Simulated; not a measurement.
Pu, configuration [Rn] 5f6 7s2. All-electron calculation, Dirac Kohn-Sham, PBEsol, spin-unpolarised, spherical densities, point nucleus; open shells fill j = l - 1/2 first. Program: a radial shooting solver on a logarithmic mesh with Libxc functionals.

Unscreened Slater integrals over Kohn-Sham orbitals (cm^-1). Large and small components are both included. Empty in this configuration: 5f7/2.

integral,value
"F0(5f5/2,5f5/2)",142890
"F2(5f5/2,5f5/2)",68397
"F4(5f5/2,5f5/2)",43887
"F0(5f5/2,7s1/2)",60821
"G3(5f5/2,7s1/2)",4206.0
"F0(5f5/2,6p3/2)",117520
"F2(5f5/2,6p3/2)",51868
"G2(5f5/2,6p3/2)",36080
"G4(5f5/2,6p3/2)",26050
"F0(5f5/2,6p1/2)",130120
"G2(5f5/2,6p1/2)",47332
"F0(5f5/2,5f7/2)",139470
"F2(5f5/2,5f7/2)",66393
"F4(5f5/2,5f7/2)",42514
"G2(5f5/2,5f7/2)",66309
"G4(5f5/2,5f7/2)",42474
"G6(5f5/2,5f7/2)",30903
"F0(7s1/2,7s1/2)",48119
"F0(7s1/2,6p3/2)",59447
"G1(7s1/2,6p3/2)",6668.4
"F0(7s1/2,6p1/2)",60370
"G1(7s1/2,6p1/2)",3578.5
"F0(7s1/2,5f7/2)",60468
"G3(7s1/2,5f7/2)",4740.0
"F0(6p3/2,6p3/2)",106250
"F2(6p3/2,6p3/2)",57733
"F0(6p3/2,6p1/2)",113730
"G2(6p3/2,6p1/2)",57855
"F0(6p3/2,5f7/2)",115560
"F2(6p3/2,5f7/2)",51643
"G2(6p3/2,5f7/2)",36971
"G4(6p3/2,5f7/2)",26503
"F0(6p1/2,6p1/2)",123730
"F0(6p1/2,5f7/2)",127580
"G4(6p1/2,5f7/2)",33652
"F0(5f7/2,5f7/2)",136210
"F2(5f7/2,5f7/2)",64560
"F4(5f7/2,5f7/2)",41269
"F6(5f7/2,5f7/2)",30000

Cost: the calculation behind this took 0.25 s (wall time) on one thread (processor not recorded).
